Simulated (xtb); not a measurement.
xtb input (GFN2-xTB) for NaOH in its triplet state (the ground state is a closed-shell singlet). On this surface the optimisation pulls Na away from O, so the output describes a loosely bound pair of a neutral Na atom and an OH radical:

```bash
xtb mol.xyz --gfn 2 --ohess tight --chrg 0 --uhf 2
```
mol.xyz:
```
3

Na    -1.05766352    -0.73548071    -0.82332438
O      0.30022231     0.02058718     0.23359497
H      0.74244325     0.68504516     0.60724559
```

Output:

```
-----------------------------------------------------------
     |                   =====================                   |
     |                           x T B                           |
     |                   =====================                   |
     |                         S. Grimme                         |
     |          Mulliken Center for Theoretical Chemistry        |
     |                    University of Bonn                     |
      -----------------------------------------------------------

   xtb is free software: you can redistribute it and/or modify it under
   the terms of the GNU Lesser General Public License as published by
   the Free Software Foundation, either version 3 of the License, or
   (at your option) any later version.

   xtb is distributed in the hope that it will be useful,
   but WITHOUT ANY WARRANTY; without even the implied warranty of
   MERCHANTABILITY or FITNESS FOR A PARTICULAR PURPOSE.  See the
   GNU Lesser General Public License for more details.

   Cite this work as:
   * C. Bannwarth, E. Caldeweyher, S. Ehlert, A. Hansen, P. Pracht,
     J. Seibert, S. Spicher, S. Grimme, WIREs Comput. Mol. Sci., 2020, 11,
     e01493. DOI: 10.1002/wcms.1493

   for GFN2-xTB:
   * C. Bannwarth, S. Ehlert and S. Grimme., J. Chem. Theory Comput., 2019,
     15, 1652-1671. DOI: 10.1021/acs.jctc.8b01176
   for GFN1-xTB:
   * S. Grimme, C. Bannwarth, P. Shushkov, J. Chem. Theory Comput., 2017,
     13, 1989-2009. DOI: 10.1021/acs.jctc.7b00118
   for GFN0-xTB:
   * P. Pracht, E. Caldeweyher, S. Ehlert, S. Grimme, ChemRxiv, 2019, preprint.
     DOI: 10.26434/chemrxiv.8326202.v1
   for GFN-FF:
   * S. Spicher and S. Grimme, Angew. Chem. Int. Ed., 2020, 59, 15665-15673.
     DOI: 10.1002/anie.202004239

   for ALPB and GBSA implicit solvation:
   * S. Ehlert, M. Stahn, S. Spicher, S. Grimme, J. Chem. Theory Comput.,
     2021, 17, 4250-4261. DOI: 10.1021/acs.jctc.1c00471

   for ddCOSMO and CPCM-X implicit solvation:
   * M. Stahn, S. Ehlert, S. Grimme, J. Phys. Chem. A,
     2023, XX, XXXX-XXXX. DOI: 10.1021/acs.jpca.3c04382

   for DFT-D4:
   * E. Caldeweyher, C. Bannwarth and S. Grimme, J. Chem. Phys., 2017,
     147, 034112. DOI: 10.1063/1.4993215
   * E. Caldeweyher, S. Ehlert, A. Hansen, H. Neugebauer, S. Spicher,
     C. Bannwarth and S. Grimme, J. Chem. Phys., 2019, 150, 154122.
     DOI: 10.1063/1.5090222
   * E. Caldeweyher, J.-M. Mewes, S. Ehlert and S. Grimme, Phys. Chem. Chem. Phys.
     2020, 22, 8499-8512. DOI: 10.1039/D0CP00502A

   for sTDA-xTB:
   * S. Grimme and C. Bannwarth, J. Chem. Phys., 2016, 145, 054103.
     DOI: 10.1063/1.4959605

   in the mass-spec context:
   * V. Asgeirsson, C. Bauer and S. Grimme, Chem. Sci., 2017, 8, 4879.
[...]
     3   1 H    0.891 --     2 O    0.886
 ---------------------------------------------------------------------------

Topologies differ in total number of bonds
Writing topology from bond orders to xtbtopo.mol

molecular dipole:
                 x           y           z       tot (Debye)
 q only:        0.368       0.458       0.304
   full:        0.740       0.733       0.599       3.055
molecular quadrupole (traceless):
                xx          xy          yy          xz          yz          zz
 q only:        0.205       1.675       0.126       1.326       1.360      -0.331
  q+dip:       -0.705       0.587       1.026      -0.398       0.533      -0.321
   full:       -0.747       0.463       1.051      -0.525       0.435      -0.304

           -------------------------------------------------
Molecule has the following symmetry elements: (sigma)
It seems to be the Cs point group
          |                Geometry Summary                 |
           -------------------------------------------------

      molecular mass/u    :       39.9971150
   center of mass at/Å    :       -0.8042325      -0.6279161      -0.6284186
  moments of inertia/u·Å² :        0.9085947E-01   0.1430323E+03   0.1431232E+03
rotational constants/cm⁻¹ :        0.1855352E+03   0.1178589E+00   0.1177841E+00

           -------------------------------------------------
          |               Frequency Printout                |
           -------------------------------------------------
 projected vibrational frequencies (cm⁻¹)
eigval :       -0.00    -0.00    -0.00     0.00     0.00     0.00
eigval :       48.40    89.84  3520.80
 reduced masses (amu)
   1:  1.33   2: 18.28   3: 22.97   4: 22.27   5: 17.13   6: 15.25   7: 18.31   8:  2.55
   9:  1.89
 IR intensities (km·mol⁻¹)
   1:144.24   2:  1.38   3:  0.25   4:  0.88   5:  0.96   6:  7.10   7:  9.83   8:149.62
   9: 81.27
 Raman intensities (Ä⁴*amu⁻¹)
   1:  0.00   2:  0.00   3:  0.00   4:  0.00   5:  0.00   6:  0.00   7:  0.00   8:  0.00
   9:  0.00
 output can be read by thermo (or use thermo option).
 writing <g98.out> molden fake output.
 recommended (thermochemical) frequency scaling factor: 1.0
           -------------------------------------------------
          |             Thermodynamic Functions             |
           -------------------------------------------------

cs  symmetry found (for desy threshold:  0.10E+00) used in thermo

          ...................................................
          :                      SETUP                      :
          :.................................................:
          :  # frequencies                           3      :
          :  # imaginary freq.                       0      :
          :  linear?                             false      :
          :  only rotor calc.                    false      :
          :  symmetry                               cs      :
          :  rotational number                       1      :
          :  scaling factor                  1.0000000      :
          :  rotor cutoff                   50.0000000 cm⁻¹ :
          :  imag. cutoff                  -20.0000000 cm⁻¹ :
          :.................................................:

    mode    ω/cm⁻¹     T·S(HO)/kcal·mol⁻¹    T·S(FR)/kcal·mol⁻¹   T·S(vib)
   ------------------------------------------------------------------------
       1     48.40    -1.45554 ( 46.74%)    -1.06513 ( 53.26%)    -1.24762
       2     89.84    -1.09227 ( 91.25%)    -0.88236 (  8.75%)    -1.07390
   ------------------------------------------------------------------------

   temp. (K)  partition function   enthalpy   heat capacity  entropy
                                   cal/mol     cal/K/mol   cal/K/mol   J/K/mol
 298.15  VIB   13.6                  999.320      3.326      7.787
         ROT  0.329E+04              888.752      2.981     19.078
         INT  0.450E+05             1888.072      6.307     26.864
         TR   0.245E+27             1481.254      4.968     36.970
         TOT                        3369.3262    11.2751    63.8341   267.0820

       T/K    H(0)-H(T)+PV         H(T)/Eh          T*S/Eh         G(T)/Eh
   ------------------------------------------------------------------------
    298.15    0.536936E-02    0.137053E-01    0.303297E-01   -0.166244E-01
   ------------------------------------------------------------------------

         :::::::::::::::::::::::::::::::::::::::::::::::::::::
         ::                  THERMODYNAMIC                  ::
         :::::::::::::::::::::::::::::::::::::::::::::::::::::
         :: total free energy          -4.614072069598 Eh   ::
         ::.................................................::
         :: total energy               -4.597447679405 Eh   ::
         :: zero point energy           0.008335902099 Eh   ::
         :: G(RRHO) w/o ZPVE           -0.024960292293 Eh   ::
         :: G(RRHO) contrib.           -0.016624390194 Eh   ::
Note: The following floating-point exceptions are signalling: IEEE_DENORMAL
normal termination of xtb
         :::::::::::::::::::::::::::::::::::::::::::::::::::::

optimized geometry written to: xtbopt.xyz

           -------------------------------------------------
          | TOTAL ENERGY               -4.597447679405 Eh   |
          | TOTAL ENTHALPY             -4.583742414153 Eh   |
          | TOTAL FREE ENERGY          -4.614072069598 Eh   |
          | GRADIENT NORM               0.000298428855 Eh/α |
          | HOMO-LUMO GAP               3.126944879661 eV   |
           -------------------------------------------------

------------------------------------------------------------------------
------------------------------------------------------------------------
 total:
 SCF:
 ANC optimizer:
 analytical hessian:
```
